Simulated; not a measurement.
Reactions of ClFSn (`[F][Sn][Cl]`).

Isolated molecules relaxed with PBE0-D4/def2-TZVP; ΔE leaves out vibrations. CCSD(T)/CBS adds triple-zeta CCSD(T) − MP2 to the extrapolated MP2 energy (def2 sets, frozen cores). This one scheme is used for every species, atoms too. Open shells (•) are unrestricted, without spin–orbit coupling. Spin–orbit coupling would lower the free atoms: a little for Cl, F; strongly for Sn. Elements past krypton have def2 core potentials. For Br, Cd, In, Sn outer-core shells are correlated without core-valence functions, so the limit isn't a true one: a few kJ/mol of doubt a bond, and 10 to 20 or more in all where bonds break to atoms. Scalar relativity is left out up to krypton. One conformer a species, not always the lowest.

| reaction | HF/CBS(def2) (kJ/mol) |
| --- | --- |
| `[F][Sn][Cl]` + `CO[Si](F)(F)F` → `C[O][Sn][Cl]` + `F[Si](F)(F)F` | 10 |
| `[F][Sn][Cl]` + `BC(C)C` → `C[CH](C)[Sn][F]` + `BCl` | 98 |
| `[F][Sn][Cl]` + H–F → `[F][Sn][F]` + HCl | 26 |
| `[F][Sn][Cl]` + `[NH2][Cd][O][SiH3]` → `[NH2][Sn][F]` + `[SiH3][O][Cd][Cl]` | -58 |
| `[F][Sn][Cl]` → Cl• + F• + Sn• | 594 |
| `[F][Sn][Cl]` + H₂O → `[OH][Sn][Cl]` + H–F | 52 |
| `[F][Sn][Cl]` + NH₃ → `[NH2][Sn][F]` + HCl | 102 |
| `[F][Sn][Cl]` + `C[O][In]([SH])[O]C(C)C` → `CC(C)[O][Sn][Cl]` + `C[O][In]([F])[SH]` | -1 |
| `[F][Sn][Cl]` + NH₃ → `[NH2][Sn][Cl]` + H–F | 71 |
| `[F][Sn][Cl]` + HBr → `[F][Sn][Br]` + HCl | -13 |

Q: Give the CCSD(T)/CBS values in the same order. (An estimate is asked.)

A: the program gave: -5, 75, 26, -38, 912, 39, 89, 4, 56, -14 kJ/mol.

Largest T1 diagnostic: 0.017, for `[F][Sn][F]`.

Wall-clock times of runs on species here (2 to 19 atoms): PBE0-D4/def2-TZVP relaxation (22 runs), 0.65 s to 1.8 min each on 2 to 4 threads, plus one NVIDIA H100 GPU for 2 of the runs; PBE0-D4/def2-TZVP vibrational analysis (20 runs), 0.8 s to 5.3 min each on 2 to 4 threads. They ran on various AMD EPYC, Arm Neoverse and Intel Xeon processors (where recorded). Some hosts and some GPUs were shared, so the times are rough. The program was a development build.
